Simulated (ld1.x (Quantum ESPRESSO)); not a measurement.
# curium: RRKJ pseudisation with PBE, fully relativistic reference atom.

ld1.x (Quantum ESPRESSO) 7.5 was run on this input:

```
&input
   title='Cm', zed=96., rel=2, dft='PBE', iswitch=3,
   config='[Rn] 5f7 6d1 7s1 7p0', rel_dist='average',
   nld=7, rlderiv=3.20, eminld=-4.0, emaxld=5.0, deld=0.02
 /
 &inputp
   pseudotype=2, tm=.false., rho0=0.02, lloc=2,
   nlcc=.true., new_core_ps=.true.,
   file_pseudopw='Cm.UPF', file_wfcaegen='ae.wfc', file_wfcncgen='nc.wfc', file_beta='beta', file_chi='chi'
 /
4
7S  1  0   1.00   0.00  2.95  2.95  0.0
6P  2  1   6.00   0.00  2.90  2.90  0.0
5F  4  3   7.00   0.00  1.20  1.20  0.0
6D  3  2   1.00   0.00  2.25  2.25  0.0
 &test
   configts(1)='5f7 6p6 6d1 7s1 7p0'
 /
```

Command:

```bash
ld1.x < Cm.in > Cm.out
```

The program printed (shortened: banner, matrices, multipoles, cross overlaps and the repeated all-electron block are left out):

```
[... start of the log left out ...]

     --------------------- Generating NC pseudopotential ---------------------

      Generating local pot.: lloc=2, j= 1.50, matching radius rcloc =   2.2500

      Generating local pot.: lloc=2, j= 2.50, matching radius rcloc =   2.2500

      Computing core charge for nlcc:

       r > 1.00 : true rho core
      Core charge pseudized with two Bessel functions
      Integrated core pseudo-charge :  29.55

     Fully relativistic calculation: |psi|^2

     Wfc 7S LC norm =  0.99995137 SC norm =  0.00004648 missing  0.00000215

     Wfc 6P LC norm =  0.99971841 SC norm =  0.00028157 missing  0.00000002

     Wfc 6P LC norm =  0.99979437 SC norm =  0.00020537 missing  0.00000025

     Wfc 5F LC norm =  0.99957884 SC norm =  0.00042116 missing  0.00000000

     Wfc 5F LC norm =  0.99959974 SC norm =  0.00040005 missing  0.00000021
     Message from routine compute phi:
     negative determinant

      ld=   0.090218 f2ae -0.407114 faenor  0.322696
           0        1296        1295   100.54966741267282

 %%%%%%%%%%%%%%%%%%%%%%%%%%%%%%%%%%%%%%%%%%%%%%%%%%%%%%%%%%%%%%%%%%%%%%%%%%%%%%
     Error in routine compute_chi (1):
     n is too large
 %%%%%%%%%%%%%%%%%%%%%%%%%%%%%%%%%%%%%%%%%%%%%%%%%%%%%%%%%%%%%%%%%%%%%%%%%%%%%%

     stopping ...
```

The run stopped because the Bessel-function wave could not be built (negative determinant in compute_phi), and the routine for χ then failed on it.

The run took about 0.3 s on one core of a shared server CPU.
